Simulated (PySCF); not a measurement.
**Vibration and rotation of FrC**

UHF-CCSD(T) constants of FrC, ⁴Σ⁻ (quartet), unpaired electrons σ ↑, π ↑↑ (PySCF, spin-free X2C with a Gaussian nucleus, basis sets Fr cc-pVTZ-X2C, C cc-pVTZ-DK; masses 223.0197 and 12.0000 u):

| Item | Value |
| --- | --- |
| ωe | 309.4 cm⁻¹ |
| ωexe | 1.61 cm⁻¹ |
| Be | 0.19127 cm⁻¹ |
| αe | 0.00134 cm⁻¹ |
| D (centrifugal) | 2.92e-07 cm⁻¹ |
| De to Fr + C | 2.05 eV |

Give the vibrational terms G(v) and spacings up to v = 6.

G(v) = ωe(v+½) − ωexe(v+½)².

```tsv
v	G(v) (cm⁻¹)	G(v) − G(v−1)	Bv (cm⁻¹)
0	154		0.1906
1	460	306	0.1893
2	763	303	0.1879
3	1063	300	0.1866
4	1360	297	0.1852
5	1653	293	0.1839
6	1943	290	0.1826
```

How well does the Morse estimate ωe²/(4ωexe) reproduce De, and what is D0?

It gives 1.84 eV, 90 % of the computed De. D0 = De − G(0) = 2.05 − 0.02 = 2.03 eV.

Correlated steps freeze 35 core orbitals. These are scalar-relativistic numbers at best; spin–orbit coupling would shift them, the dissociation energy most. The state was picked by a PBE0 search and need not be the measured ground state.
